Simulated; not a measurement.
Coupled-cluster diagnostics for Cu(CO)(CN) (CuC2NO).

Geometry of the singlet (PBE0-D4/def2-SVP):

```csv
atom,x (Å),y (Å),z (Å)
Cu1,0.006,-0.007,0.023
C2,0.485,0.608,1.691
O3,0.776,0.998,2.707
C4,-0.481,-0.612,-1.681
N5,-0.786,-0.988,-2.740
```

Correlated methods freeze 13 core orbitals.

(1) Estimate the CCSD(T) correlation energy, the shares of MP2 and (T), T1 and the reference's ⟨S²⟩ for: charge 0, singlet, own geometry in def2-TZVPP; and the rough time on 4 threads of AMD EPYC 7B13 on a shared host.

Answers

(1) 
| state | basis | correlation (eV) | MP2 share (%) | (T) share (%) | T1 | ⟨S²⟩ (pure) | wall time |
| --- | --- | --- | --- | --- | --- | --- | --- |
| charge 0, singlet, own geometry | def2-TZVPP | -33.161 | 101.9 | 5.2 | 0.026 | 0.00 (0.00) | 35 s |
Customary marks for T1 are 0.02 (closed shells), 0.045 (open shells) and about 0.05 (3d metals). T1 exceeds 0.02 in 1 of 1 rows and 0.045 in 0; the higher it lies, the less the single-reference result can be trusted.
